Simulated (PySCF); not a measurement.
Match the calculated data to a structure.

| technique | computed result |
| --- | --- |
| Rotational structure | rotational constants A, B, C: 3.292, 1.643, 1.250 GHz [GFN2-xTB] |
| UV, strongest line | among the 8 lowest singlet transitions: S2 at 5.38 eV (231 nm, f = 0.223) [TDDFT PBE0/def2-SVPD] |
| Triplet | lowest triplet excitation (Tamm–Dancoff): 3.29 eV [TDA PBE0/def2-SVPD] |
| Dipole | 3.94 D [PBE0/def2-SVPD] |
| UV, first state | lowest singlet excitation: 4.64 eV (267 nm, f = 0.002) [TDDFT PBE0/def2-SVPD] |
| Polarisability | 84.4 au [PBE0/def2-SVPD] |

The electronic properties come from PySCF, for the isolated species, density fitting. Levels stand in brackets. One conformer (not necessarily the lowest) at the GFN2-xTB geometry, without solvent, vibrations or thermal averaging.

Question: Which candidate is it?
A. `CC1=C[C@H](NC=O)C1`
B. `C=C1C[C@@H]1NC(C)=O`
C. `C=C(C)C(=C)C(N)=O`
D. `C=C[C@H]1CCNC1=O`

Answer: C. It is `C=C(C)C(=C)C(N)=O`. Numbering: `[CH2:1]=[C:2]([CH3:3])[C:4](=[CH2:5])[C:6]([NH2:7])=[O:8]`. Its formula, C6H9NO, gives 3 degrees of unsaturation: 0 rings and 3 π bonds in the structure found. S1 is mainly HOMO−1→LUMO (weight 0.84); the largest Löwdin shares of the orbital it empties are 0.62 on the amide oxygen, 0.10 on the amide carbonyl carbon, 0.08 on a fully substituted alkene carbon and 0.06 on the amide nitrogen, of the orbital it fills 0.26 on a terminal =CH2 carbon, 0.18 on a fully substituted alkene carbon, 0.15 on a terminal =CH2 carbon and 0.10 on a fully substituted alkene carbon. The optimised geometry has point group C1 and is an asymmetric top.

The others, at the same levels:
- `C=C[C@H]1CCNC1=O` fails: its computed lowest singlet excitation is 5.53 eV (224 nm, f = 0.025) (against 4.64 eV), lowest triplet excitation (Tamm–Dancoff) is 4.38 eV (against 3.29 eV) and static isotropic polarisability is 77.9 au (against 84.4 au).
- `C=C1C[C@@H]1NC(C)=O` fails: its computed lowest singlet excitation is 5.45 eV (227 nm, f = 0.014) (against 4.64 eV), lowest triplet excitation (Tamm–Dancoff) is 4.33 eV (against 3.29 eV) and strongest line among the 8 lowest singlet transitions is S7 at 6.81 eV (182 nm, f = 0.449) (against S2 at 5.38 eV).
- `CC1=C[C@H](NC=O)C1` fails: its computed lowest singlet excitation is 5.76 eV (215 nm, f = 0.006) (against 4.64 eV), lowest triplet excitation (Tamm–Dancoff) is 4.34 eV (against 3.29 eV) and static isotropic polarisability is 82.4 au (against 84.4 au).

Each candidate is one conformer, not necessarily the lowest. The conformers computed, where there is a choice (atom-mapped SMILES and torsion angles):
- `[CH2:1]=[C:2]([CH3:3])[C:4](=[CH2:5])[C:6]([NH2:7])=[O:8]`: C1–C2–C4–C5 -145°, C2–C4–C6–N7 35°, H–N7–C6–C4 179°, H–N7–C6–C4 -5°
- `[CH2:1]=[C:2]1[CH2:3][C@@H:4]1[NH:5][C:6]([CH3:7])=[O:8]`: C3–C4–N5–C6 143°, C4–N5–C6–C7 179°
- `[CH3:1][C:2]1=[CH:3][C@H:4]([NH:5][CH:6]=[O:7])[CH2:8]1`: C3–C4–N5–C6 136°, C4–N5–C6–O7 0°

The conformers of `C=C[C@H]1CCNC1=O` aren't listed.

Timing: 4 timed runs behind this (TDDFT PBE0/def2-SVPD; inputs of 17 atoms) needed 42 to 74 s of wall time each, on one thread of various Arm Neoverse and Intel Xeon processors. The hosts were shared with other jobs, which can slow a run.
